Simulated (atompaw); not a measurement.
francium PAW (atompaw): all-electron and pseudo phase curves

```json
{
 "Element": "francium",
 "Generator": "atompaw 4.2.0.5",
 "Type": "PAW",
 "Functional": "PBE",
 "Relativity": "scalar-relativistic",
 "Frozen core": "[Xe] 4f14 5d10 6s2",
 "Valence charge": "7",
 "Reference configuration": "6p6 6d0 7s0.5 7p0.5",
 "Partial waves": "7s (bound): rc 3.00 bohr; 7s channel at 0.8 Ry: rc 3.00 bohr; 6p (bound): rc 3.00 bohr; 7p (bound): rc 3.00 bohr; 6d (bound, empty): rc 3.00 bohr; 6d channel at 0.3 Ry: rc 3.00 bohr",
 "Local potential": "ultrasoft scheme with l = 3 at 1 Ry, radius 2.20 bohr",
 "Core correction": "smooth core density matched at 1.60 bohr",
 "Augmentation charge": "besselshape compensation charge, radius 2.50 bohr; PAW radius 3.00 bohr; waves and projectors: custom polynom vanderbiltortho"
}
```

The phase is arctan(r·u′/u) with u = r·R(r), unwrapped; energies in Ry, scanned from -3 to 5 Ry. A pole is an energy at which the radial function vanishes at the test radius. The pseudo phase is shifted by a multiple of π to meet the all-electron one at the reference energy, and phase errors are pseudo minus all-electron; the curves can meet again beyond the range given. Levels narrower than the energy grid can be missing from the lists of poles.

```tsv
channel	radius (bohr)	reference energy (Ry)	poles, all-electron	poles, pseudo	unbroken range about the reference energy with phases within 0.05 rad	phase error 1 Ry above the reference energy (rad)
s	3.00	-0.19	-1.94, 3.90	-1.96, -0.98, 3.86	above -1.0	+0.000
p	3.00	-0.07	-0.36	-0.36, 3.47	below 2.0	-0.000
d	3.00	-0.05	1.81	1.78, 3.00	below 2.4	-0.000
```

Note: ghost states, extra bound levels that the all-electron valence spectrum of the same l lacks: s at -29.5 eV, s at -13.2 eV. A true bound ghost makes a file unfit for plane-wave use.

Phases in the d channel:

| E (Ry) | all-electron | pseudo |
| --- | --- | --- |
| -3.00 | 1.369 | 1.368 |
| -2.52 | 1.347 | 1.347 |
| -2.04 | 1.318 | 1.318 |
| -1.56 | 1.275 | 1.275 |
| -1.08 | 1.202 | 1.202 |
| -0.60 | 1.051 | 1.051 |
| -0.12 | 0.581 | 0.581 |
| 0.36 | -0.744 | -0.744 |
| 0.84 | -1.304 | -1.305 |
| 1.32 | -1.480 | -1.481 |
| 1.80 | -1.569 | -1.574 |
| 2.28 | -1.632 | -1.656 |
| 2.76 | -1.691 | -3.397 |
| 3.24 | -1.760 | -4.784 |
| 3.72 | -1.868 | -4.862 |
| 4.20 | -2.110 | -4.947 |
| 4.68 | -2.978 | -5.089 |

Cost: the atompaw run behind this needed 72 s of wall time on one thread (processor not recorded).
